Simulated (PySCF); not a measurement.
Stepwise substitution at one centre (Ga CH3-OH). Gas-phase values, no solvent. One relaxed conformer stands for each flexible species; it need not be the lowest. Strings in code marks are SMILES.

The T1 excitation (TDA) from two functionals at the same geometries (M06-2X/def2-TZVP), both in PySCF: PBE-D3(BJ)/def2-TZVP and M06-2X/def2-TZVP. Excitations are Tamm–Dancoff values on a coarser integration grid. The basis has no diffuse functions, so Rydberg states are missing or too high.

| species | M06-2X/def2-TZVP (eV) |
|---|---|
| 0 of 3 CH3 replaced by OH (`[CH3][Ga]([CH3])[CH3]`) | 4.95 |
| 1 of 3 CH3 replaced by OH (`[CH3][Ga]([CH3])[OH]` (C–Ga–O–H torsion 180°)) | 5.53 |
| 2 of 3 CH3 replaced by OH (`[CH3][Ga]([OH])[OH]` (O–Ga–O–H torsion 180°, O–Ga–O–H torsion 0°)) | 6.56 |
| 3 of 3 CH3 replaced by OH | 6.40 |

Question: What does PBE-D3(BJ)/def2-TZVP give for each?

Answer: 
- 0 of 3 CH3 replaced by OH (`[CH3][Ga]([CH3])[CH3]`): 4.64
- 1 of 3 CH3 replaced by OH (`[CH3][Ga]([CH3])[OH]` (C–Ga–O–H torsion 180°)): 5.18
- 2 of 3 CH3 replaced by OH (`[CH3][Ga]([OH])[OH]` (O–Ga–O–H torsion 180°, O–Ga–O–H torsion 0°)): 5.50
- 3 of 3 CH3 replaced by OH: 5.14
Over these rows, which are the whole series, PBE minus M06-2X: mean -0.74 eV, from -1.27 eV to -0.31 eV.
